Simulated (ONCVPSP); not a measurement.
# Pseudopotential generation for At: ONCV, PBE, scalar-relativistic.

- Element: astatine
- Generator: ONCVPSP 4.0.1
- Type: optimised norm-conserving Vanderbilt (ONCV)
- Functional: PBE
- Relativity: scalar-relativistic
- Frozen core: [Kr] 4d10 4f14
- Valence charge: 25
- Reference configuration: 5s2 5p6 5d10 6s2 6p4 (charge +1)
- Partial waves: 5s+6s: rc 1.40 bohr, ncon 4, nbas 9, qcut 7.5 1/bohr, 2 projectors; 5p+6p: rc 1.75 bohr, ncon 4, nbas 8, qcut 7.1 1/bohr, 2 projectors; 5d: rc 1.05 bohr, ncon 4, nbas 7, qcut 9.9 1/bohr, 1 projector
- Local potential: polynomial inside 0.65 bohr (lpopt 5, dvloc0 1 Ha)
- Core correction: none

All-electron outer shells of the reference configuration (PBE, scalar-relativistic, ld1.x):

```csv
shell,level (eV),outermost node (bohr),outermost maximum (bohr)
4d,-497.72,0.18,0.37
4f,-203.52,–,0.33
5s,-195.53,0.43,0.74
5p,-125.83,0.46,0.82
5d,-48.58,0.49,0.97
6s,-27.87,0.93,1.70
6p,-14.47,1.07,2.13
```

Q: Does the generator finish with these settings?

A: Yes, a potential is produced and its reference levels are reproduced.

Q: Estimate the cutoffs (Ha) at which the residual kinetic energy of the hardest occupied pseudo-wave falls to 1 and 0.1 mHa per electron.

A: 41 Ha and 85 Ha.

Q: What does a ghost test show?

A: Ghosts flagged at negative energy: s at -454.1 eV, p at -12.2 eV; no localised positive-energy state flagged. A true bound ghost makes a file unfit for plane-wave use.

Q: Which valence shell sets the plane-wave cutoff?

A: 5d: 41 Ha for 1 mHa per electron, against 26 Ha for 6s.

Its largest configuration-test error is +8.2 meV (5s2 5p6 5d10 6s2 6p5). 2 of 4 tests not solved or not reliable.

The ONCVPSP run behind this needed 2.9 s of wall time on one thread (processor not recorded).
